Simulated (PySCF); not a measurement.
[Pt(CO)3(CS)], neutral singlet in the gas phase. 

Cartesian coordinates (Å):
```xyz
9

Pt     0.0074    -0.0888    -0.0455
O     -2.6069    -0.1513     1.7157
C     -1.6555    -0.0808     1.0700
O     -0.5873     1.3579    -2.7813
C     -0.3904     0.8726    -1.7553
O      2.2429     1.5130     1.4930
C      1.3947     0.9695     0.9344
S      1.1216    -3.3391    -0.6823
C      0.6210    -1.8906    -0.3950
```
Charge 0, spin multiplicity 1.

All levels are single points at this geometry (TPSS-D3(BJ)/def2-SVP); Pople sets use spherical d functions. Orbital energies aren't observables, and empty levels follow the basis.

PBE-D3(BJ)/def2-TZVP in PySCF gives dipole (D) = 0.62.

Q: Estimate the dipole (D) from each of these levels: B3LYP-D3(BJ)/def2-TZVP in PySCF; TPSSh-D3(BJ)/def2-TZVP in PySCF; B3LYP/6-311+G** (LANL2DZ on Pt) in PySCF; B3LYP/6-31G* (LANL2DZ on Pt) in PySCF; BP86/6-31G* (LANL2DZ on Pt) in PySCF; M06-2X/6-31G* (LANL2DZ on Pt) in PySCF; SVWN5/6-31G* (LANL2DZ on Pt) in PySCF; HF/6-31G* (LANL2DZ on Pt) in PySCF.

A: 
```json
[
 {"level": "B3LYP-D3(BJ)/def2-TZVP in PySCF", "dipole (D)": "0.75"},
 {"level": "TPSSh-D3(BJ)/def2-TZVP in PySCF", "dipole (D)": "0.57"},
 {"level": "B3LYP/6-311+G** (LANL2DZ on Pt) in PySCF", "dipole (D)": "0.82"},
 {"level": "B3LYP/6-31G* (LANL2DZ on Pt) in PySCF", "dipole (D)": "0.41"},
 {"level": "BP86/6-31G* (LANL2DZ on Pt) in PySCF", "dipole (D)": "0.32"},
 {"level": "M06-2X/6-31G* (LANL2DZ on Pt) in PySCF", "dipole (D)": "0.52"},
 {"level": "SVWN5/6-31G* (LANL2DZ on Pt) in PySCF", "dipole (D)": "0.45"},
 {"level": "HF/6-31G* (LANL2DZ on Pt) in PySCF", "dipole (D)": "0.59"}
]
```
